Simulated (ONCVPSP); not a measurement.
# Building the ONCV potential for barium (Ba) (LDA (Perdew-Zunger), scalar-relativistic).

| Property | Result |
| --- | --- |
| Element | Ba |
| Generator | ONCVPSP 4.0.1 |
| Type | optimised norm-conserving Vanderbilt (ONCV) |
| Functional | LDA (Perdew-Zunger) |
| Relativity | scalar-relativistic |
| Frozen core | [Kr] 4d10 5s2 |
| Valence charge | 8 |
| Reference configuration | 5p6 6s2 |
| Partial waves | 6s: rc 2.60 bohr, ncon 4, nbas 8, qcut 2.1 1/bohr, local; 5p: rc 2.60 bohr, ncon 3, nbas 7, qcut 4.9 1/bohr, 1 projector; d scattering state at 0.12 Ha: rc 3.85 bohr, ncon 3, nbas 7, qcut 2.3 1/bohr, 2 projectors, debl 1.1 Ha; f scattering state at 0.22 Ha: rc 3.40 bohr, ncon 4, nbas 7, qcut 3 1/bohr, 2 projectors, debl 3.8 Ha |
| Local potential | the s channel |
| Core correction | Teter function, fcfact 3.5, rcfact 1.7 |

All-electron outer shells of the reference configuration (LDA (Perdew-Zunger), scalar-relativistic, ld1.x):

| shell | level (eV) | outermost node (bohr) | outermost maximum (bohr) |
| --- | --- | --- | --- |
| 5p | -18.80 | 0.86 | 1.67 |
| 6s | -3.35 | 1.96 | 4.05 |

Question: Is a potential produced?

Answer: No. ONCVPSP 4.0.1 stopped with "optimize: ERROR ps0norm > uunorm, code will stop": the continuity conditions at rc already need more norm inside rc than the all-electron wave has, so norm conservation cannot be met. It happened in the s channel.

Cost: the ONCVPSP run behind this lasted 0.49 s of wall time on one thread (processor not recorded).
